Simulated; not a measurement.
Reactions of C3H4OSi, SMILES `C#C[SiH2]C=O`.

Calculated with an electronic-structure code (gas phase, PBE0-D4/def2-TZVP geometries, no zero-point term in ΔE). CCSD(T)/CBS is the MP2 limit (def2-TZVPP, def2-QZVPP) plus CCSD(T) − MP2 in def2-TZVPP, frozen cores. This one scheme is used for every species. Functionals use def2-TZVPP. For Ge outer-core shells are correlated without core-valence functions, which leaves a few kJ/mol of doubt a bond. Scalar relativity is left out up to krypton. Each species was taken in one conformer, which may not be the lowest.

```csv
reaction,PBE-D4 (kcal/mol),CCSD(T)/CBS(def2) (kcal/mol)
`C#C[SiH2]C=O` + `OBCCl` → `O=C[SiH2]BO` + `C#CCCl`,17.1,20.9
`C#C[SiH2]C=O` + `BO` → `BO[SiH2]C#C` + `C=O`,-20.0,-25.3
`C#C[SiH2]C=O` + `CC[O][GeH3]` → `C#C[SiH2][GeH3]` + `CCOC=O`,-20.3,-15.5
`C#C[SiH2]C=O` + `O=C(O)CS` → `O=C[SiH2]CS` + `C#CC(=O)O`,7.0,10.1
`C#C[SiH2]C=O` + `[SiH3]O[SiH](Cl)Cl` → `O=C[SiH2]O[SiH3]` + `C#C[SiH](Cl)Cl`,4.4,3.8
`C#C[SiH2]C=O` + `CN=C(O)O` → `C#C[SiH2]O` + `C/N=C(/O)C=O`,-26.3,-30.9
`C#C[SiH2]C=O` + `CCl` → `C#C[SiH2]CCl` + `C=O`,-1.1,-2.8
`C#C[SiH2]C=O` + `OCB(O)O` → `C#C[SiH2]CO` + `O=CB(O)O`,-0.7,-0.4
`C#C[SiH2]C=O` + `N[SiH]1CS1` → `N[SiH2]C=O` + `C#C[SiH]1CS1`,1.9,2.0
`C#C[SiH2]C=O` + `C#CCCl` → `C#C[SiH2]CCl` + `C#CC=O`,-7.8,-8.0
```

Largest T1 diagnostic: 0.017, for `O=C[SiH2]BO`.

Wall-clock times of runs on species here (4 to 12 atoms): PBE-D4/def2-TZVPP single point (28 runs), 0.4 to 14 s each; PBE0-D4/def2-TZVP vibrational analysis (20 runs), 4 s to 11 min each. They ran on 2 to 4 threads of various AMD EPYC, Arm Neoverse and Intel Xeon processors (where recorded). Some hosts were shared, so the times are rough. The program was a development build.
